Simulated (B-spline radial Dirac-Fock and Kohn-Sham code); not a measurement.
# X-ray scattering factor of Po⁷⁰⁺

System: Po⁷⁰⁺, configuration [Ne] 3s2 3p2.

Input file task.json (cfg lists n, l and occupation; rrms is the nuclear radius in fm):

```json
{"items": [{
  "Z": 84,
  "q": 70,
  "cfg": [[1, 0, 2], [2, 0, 2], [2, 1, 6], [3, 0, 2], [3, 1, 2]],
  "A": 209,
  "rrms": 5.5628,
  "do": ["scatter"],
  "s": [0.0, 0.07, 0.08, 0.1, 0.13, 0.16, 0.19, 0.24, 0.29, 0.36, 0.44, 0.54, 0.66, 0.82, 1.0, 1.23, 1.51, 1.86, 2.28, 2.8, 3.44, 4.23, 5.2],
  "pz": [0, 0.1, 0.14, 0.19, 0.26, 0.36, 0.49, 0.68, 0.93, 1.3, 1.8, 2.4, 3.3, 4.6, 6.3, 8.7, 12.0, 16.0, 23.0, 31.0, 43.0],
  "hv_scatter": [1000, 2000, 5000, 8047.8, 10000, 20000, 30000, 100000]
}]}
```

Launch: `python xray_run.py task.json out`

The computed values come from an atomic code on a B-spline grid: Dirac-Fock densities. f₀ is the Fourier transform of the spherical electron density, S the Waller-Hartree incoherent function, and s = sin θ/λ.

```
s (Å⁻¹)      f₀      S
      0  14.000  0.000
   0.07  13.995  0.007
   0.08  13.993  0.009
    0.1  13.989  0.014
   0.13  13.982  0.024
   0.16  13.972  0.037
   0.19  13.961  0.052
   0.24  13.938  0.083
   0.29  13.910  0.120
   0.36  13.861  0.184
   0.44  13.794  0.273
   0.54  13.692  0.406
   0.66  13.544  0.596
   0.82  13.309  0.893
      1  12.996  1.277
   1.23  12.535  1.820
   1.51  11.906  2.520
   1.86  11.062  3.388
   2.28  10.041  4.344
    2.8   8.868  5.347
   3.44   7.657  6.344
   4.23   6.517  7.355
    5.2   5.471  8.418
```

f₀ starts at the number of electrons, 14, and has fallen to half at s ≈ 3.90 Å⁻¹. The sum of ⟨r²⟩ over the electrons is 0.1465 bohr².
